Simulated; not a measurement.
Computed with an electronic-structure code on PBE0-D4/def2-TZVP structures; ΔE is electronic, products minus reactants. CCSD(T)/CBS adds triple-zeta CCSD(T) − MP2 to the extrapolated MP2 energy (def2 sets, frozen cores). DFT in def2-TZVPP. def2 core potentials past Kr. For Se, Sn outer-core shells are correlated without core-valence functions, which leaves a few kJ/mol of doubt a bond. Scalar relativity is left out up to krypton. One conformer a species, not always the lowest.

`C[O][SnH2][SeH]` + `CSSS` → `C[O][SnH2][Se]C` + `SSS`  (formal exchange of groups at the Se–H bond)

`C[O][SnH2][SeH]`:

Cartesian coordinates in Å:
```
C 1.394 -0.311 -0.827
O 0.241 0.401 -1.199
Sn -1.139 0.785 0.143
Se -1.869 -1.389 1.205
H 1.997 0.228 -0.082
H 1.158 -1.304 -0.421
H 2.011 -0.450 -1.719
H -2.405 1.452 -0.769
H -0.447 1.785 1.342
H -0.941 -1.197 2.326
```

`CSSS`:

Cartesian coordinates in Å:
```
C -0.952 0.633 0.904
S -0.877 -0.916 -0.011
S 1.111 -1.327 -0.041
S 1.962 -0.194 -1.530
H -0.513 0.519 1.894
H -2.011 0.884 0.999
H -0.446 1.424 0.349
H 1.726 -1.024 -2.564
```

`C[O][SnH2][Se]C`:

```xyz
13

C     1.947   -0.456    0.523
O     1.234   -0.036    1.656
Sn   -0.603    0.637    1.440
Se   -1.921   -0.946   -0.002
C    -1.419   -0.169   -1.732
H     2.925   -0.823    0.848
H     1.442   -1.275   -0.008
H     2.119    0.362   -0.193
H    -0.494    2.129    0.607
H    -1.195    0.700    3.030
H    -0.379   -0.387   -1.962
H    -2.063   -0.641   -2.472
H    -1.594    0.905   -1.734
```

`SSS`:

Z-matrix (Å, degrees):
```
S
S 1 2.045
H 1 1.348 2 98.3
S 2 2.045 1 107.8 3 -89.7
H 4 1.348 2 98.3 1 89.5
```

```
         level  ΔE (kJ/mol)
           PBE         18.6
        r2SCAN         19.9
 HF/def2-TZVPP         18.6
MP2/def2-TZVPP         14.2
```

(1) What does CCSD(T)/CBS give? (Estimate.)

Largest T1 diagnostic among the species: 0.014.

Results:

(1) Computed: +14.7 kJ/mol. The listed levels differ from it by 3.9, 5.2, 3.9, -0.5 kJ/mol.

In def2-TZVPP, CCSD(T) changes the Hartree–Fock value by −5.3 kJ/mol (the triples alone add +0.1 kJ/mol) and MP2 changes it by −4.4 kJ/mol.

CCSD(T)/CBS has its own doubt, a few kJ/mol and more with outer-core shells, so smaller differences from it don't rank the levels.

Wall times of runs on species here (5 to 13 atoms): PBE0-D4/def2-TZVPP single point (4 runs), 1.6 to 8 s each on 2 threads, plus one NVIDIA H100 GPU for one of the runs; CCSD(T)/def2-TZVPP single point (4 runs), 9.5 to 91 s each on 2 threads, plus one NVIDIA H100 GPU for 2 of the runs; PBE0-D4/def2-TZVP relaxation (4 runs), 9.5 s to 1.7 min each on 2 threads, plus one NVIDIA H100 GPU for one of the runs; PBE0-D4/def2-TZVP vibrational analysis (3 runs), 34 s to 7.6 min each on 2 threads. They ran on various AMD EPYC and Arm Neoverse processors (where recorded). Some hosts and some GPUs were shared with other jobs. The program was a development build.
